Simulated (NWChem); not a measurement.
System: Si₂H₂, singlet; SMILES of its parts [SiH].[SiH]

```xyz
4

Si    -0.0754     1.0525     0.0000
Si     0.0754    -1.0525     0.0000
H      1.0941     2.0127     0.0000
H     -1.0941    -2.0127     0.0000
```
Atoms are numbered in this order, from 1.

All runs: NWChem. Pople sets run with spherical d functions. Low-valent species are run as closed-shell singlets; no triplet was tried in these runs. Geometry: optimised at PBE-D3(BJ)/def2-SVP. Ions are spin-unrestricted doublets at the neutral geometry; other ion states weren't tried.

Order these by “ΔSCF minus −ε(HOMO) (eV)”, lowest first: CAM-B3LYP/6-31G*; CAM-B3LYP/STO-3G; CAM-B3LYP/def2-TZVPD; CAM-B3LYP/3-21G.

CAM-B3LYP/def2-TZVPD (0.87), CAM-B3LYP/6-31G* (0.96), CAM-B3LYP/3-21G (1.05), CAM-B3LYP/STO-3G (1.57)
